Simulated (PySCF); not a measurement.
## Group charges in RuCp(CO)2(NCO)

Species: RuCp(CO)2(NCO), C8H5NO3Ru (singlet state).
Cartesian coordinates in Å at the PBE0-D3(BJ)/def2-SVP level; atoms count from 1:
```xyz
18
C8H5NO3Ru angstrom
Ru    -0.0014    0.1364   -0.4115
C      1.1678   -0.4584    1.4253
C     -0.2029   -0.7130    1.6941
C     -0.9267    0.5037    1.6175
C      0.0141    1.5442    1.2957
C      1.3012    0.9522    1.1797
H      1.9694   -1.1942    1.4247
H     -0.6439   -1.6971    1.8459
H     -1.9945    0.6281    1.7862
H     -0.2119    2.6049    1.1967
H      2.2302    1.4820    0.9736
C      1.3084    0.0967   -1.7327
O      2.1414    0.0890   -2.5153
C     -1.1203    1.1464   -1.5059
O     -1.8090    1.7975   -2.1447
N     -0.8123   -1.5935   -1.0988
C     -1.0826   -2.2833   -2.0409
O     -1.3834   -3.0247   -2.9118
```

Atomic charges (e) from the PBE0/pcSseg-1 (def2-TZVP on Ru) density (PySCF):

```csv
atom,Mulliken,ESP-fitted
Ru1,-0.1998,-0.4184
C2,-0.0841,+0.0068
C3,+0.0369,-0.1930
C4,-0.0819,+0.0055
C5,-0.0411,-0.1553
C6,-0.0362,-0.1642
H7,+0.1314,+0.1652
H8,+0.1399,+0.2138
H9,+0.1314,+0.1643
H10,+0.1283,+0.1842
H11,+0.1284,+0.1878
C12,+0.3806,+0.4194
O13,-0.2252,-0.2315
C14,+0.3804,+0.4201
O15,-0.2254,-0.2325
N16,-0.6894,-0.4916
C17,+0.5307,+0.5927
O18,-0.4050,-0.4732
```

Q: Cut each of the bonds C12–Ru1, N16–Ru1 and C17–N16 in turn and sum the charges on the side of the atom named first.

A: In e; the other side holds the opposite charge:

```json
{"bond cut": "C12–Ru1", "piece": "CO", "atoms": "2", "Mulliken": "+0.155", "ESP-fitted": "+0.188"}
{"bond cut": "N16–Ru1", "piece": "CNO", "atoms": "3", "Mulliken": "-0.564", "ESP-fitted": "-0.372"}
{"bond cut": "C17–N16", "piece": "CO", "atoms": "2", "Mulliken": "+0.126", "ESP-fitted": "+0.119"}
```

Extremes among these pieces. Mulliken: lowest CNO at N16, highest CO at C12; ESP-fitted: lowest CNO at N16, highest CO at C12.

Q: Do the schemes agree better on the pieces than on the single atoms at the cuts?

A: The spread between schemes averages 0.077 e for the pieces and 0.100 e for the atoms named first; it is smaller for the piece at 3 of the 3 cuts. On average they agree better on the pieces.

Isolated species at its PBE0-D3(BJ)/def2-SVP geometry, gas phase. Atoms past krypton carry effective core potentials; spin–orbit coupling is left out.

Run time: the PBE0/pcSseg-1 Ru:def2-TZVP NMR shielding run behind this (18 atoms in its input) took 5.9 min of wall time on one thread of Intel Xeon at 2.5 GHz, with a peak memory of 1.5 GiB. The host was shared with other jobs.
